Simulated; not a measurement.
Neutral thorium, configuration [Rn] 6d2 7s2 (the NIST ground configuration).

Calculated with a radial shooting solver on a logarithmic mesh with Libxc functionals: scalar-relativistic Kohn-Sham, LDA (Slater exchange, VWN5 correlation), spin-polarised, spherical densities, finite nucleus; open shells are filled with parallel spins first (spin-orbit coupling, left out, can overturn this in heavy ions); Fermi nuclear charge, rms radius 5.7848 fm.

Energy parts (hartree):
total: -26420.2164
kinetic: 30752.0180
electron-nucleus: -66605.0302
Hartree: 9872.9052
exchange-correlation: -440.1094

Orbitals (lengths in bohr, moments of r in powers of bohr; <r^-3> diverges for s and p1/2; r(max) is where P^2 peaks):
orbital  occ.  eigenvalue (hartree)  <r^-3>    r(max)      <r>
1s up       1             -4036.109       -  0.008461  0.01411
1s down     1             -4036.109       -  0.008461  0.01411
2s up       1             -748.5843       -   0.05000  0.05927
2s down     1             -748.5833       -   0.05000  0.05927
2p up       3             -627.1963   43250   0.04244  0.05488
2p down     3             -627.1955   43250   0.04244  0.05488
3s up       1             -187.6201       -    0.1413   0.1529
3s down     1             -187.6196       -    0.1413   0.1529
3p up       3             -153.7092   10400    0.1435   0.1566
3p down     3             -153.7086   10400    0.1435   0.1566
3d up       5             -123.1241    1179    0.1171   0.1422
3d down     5             -123.1234    1179    0.1171   0.1422
4s up       1             -47.13580       -    0.3151   0.3321
4s down     1             -47.13491       -    0.3151   0.3321
4p up       3             -36.03898    2701    0.3357   0.3567
4p down     3             -36.03808    2701    0.3357   0.3567
4d up       5             -24.49022   277.7    0.3391   0.3709
4d down     5             -24.48918   277.7    0.3391   0.3709
4f up       7             -12.11666   61.19    0.2959   0.3703
4f down     7             -12.11556   61.19    0.2959   0.3703
5s up       1             -10.39770       -    0.6595   0.6972
5s down     1             -10.39491       -    0.6595   0.6972
5p up       3              -7.00216   622.4    0.7323   0.7847
5p down     3              -6.99940   622.4    0.7323   0.7847
5d up       5              -3.34274   51.20    0.8346   0.9293
5d down     5              -3.33964   51.23    0.8346   0.9289
6s up       1              -1.69785       -     1.411    1.535
6s down     1              -1.68469       -     1.408    1.529
6p up       3              -0.87127   103.3     1.678    1.881
6p down     3              -0.84935   105.4     1.671    1.870
6d up       2              -0.12969   3.965     2.440    3.109
6d down     0              -0.10103   3.849     2.432    3.206
7s up       1              -0.17708       -     3.477    3.993
7s down     1              -0.15387       -     3.537    4.124
7p up       0              -0.05353   8.713     4.809    5.711
7p down     0              -0.04272   7.070     5.042    6.063

The highest occupied level is 6d up at -3.529 eV. The electron density at the nucleus is 5.703e+06 e/bohr^3 (large components only). Spin moment in Bohr magnetons: 2. The spin density at the nucleus is 0.40 e/bohr^3 (1s -0.03, 2s -0.39, 3s -0.04, 4s 0.20, 5s -0.19, 6s -12.10, 7s 12.95). Summed over all electrons, <r^2> = 109.3 bohr^2, which gives a Langevin (diamagnetic) susceptibility term of -86.6 x 10^-6 cm^3/mol.

Run time: the calculation behind this took 0.25 s on one thread (processor not recorded).
